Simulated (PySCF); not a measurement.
# LiAt and its ions

PBE0; PySCF, scalar-relativistic core potentials, basis sets Li aug-cc-pVDZ, At aug-cc-pVDZ-PP with ECP60. Neutral (UKS): singlet (closed shell), Re = 2.498 Å, ωe = 460 cm⁻¹, De = 3.40 eV, HOMO -6.07 eV, LUMO -1.62 eV.

LiAt⁻ (UKS): doublet (σ ↑), Re = 2.669 Å, ωe = 328 cm⁻¹. The energies at the minima are -270.06394 hartree for LiAt and -270.09631 for LiAt⁻.

**Question.** Work out the adiabatic electron affinity, without and with harmonic zero-point energies (1 hartree = 27.2114 eV, 1 eV = 8065.5 cm⁻¹), and the change of the bond length.

**Answer.** At PBE0: 0.03237 hartree = 0.881 eV between the minima; the zero-point term (460.0 − 328.0)/2 cm⁻¹ = +0.008 eV makes it 0.889 eV. Re changes by +17.1 pm against the neutral. The electron enters a σ orbital; in so polar a molecule the change of length follows mostly from the change of the ionic charges.

Spin–orbit coupling is left out, which matters for elements this heavy, above all for dissociation energies. The highest Kohn–Sham level is positive in this anion. Much of that is self-interaction error, but it also means that the finite basis helps to hold the extra electron. States were picked by a PBE0 search and need not be the measured ground states.
